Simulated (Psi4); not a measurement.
Here is a job for Psi4.
```
memory 2 GB

molecule mol {
-1 2
O    -1.649078   -0.033362   -0.059417
C    -0.529494    0.417015    0.121200
S     1.023099   -0.139700   -0.015742
}

set {
  basis cc-pvdz
  reference uhf
}

energy('ccsd')
print_variables()
```

Question: What MP2 correlation energy does Psi4 1.11 with CCSD/cc-pVDZ give?

Answer: -0.4319 Eh

Question: What is the computed total energy (CCSD/cc-pVDZ)?

Answer: -510.7066 Eh

Question: What coupled-cluster correlation energy (without the perturbative part) does CCSD/cc-pVDZ give?

Answer: -0.4458 Eh

Question: What is the computed SCF-reference <S^2> (CCSD/cc-pVDZ)?

Answer: 0.767

Question: Give the number of basis functions at the level CCSD/cc-pVDZ.

Answer: 46

A gas-phase anion may not be bound at this level; its values then depend on the basis.

These values belong to the state on which the SCF converged, which isn't shown to be the lowest.
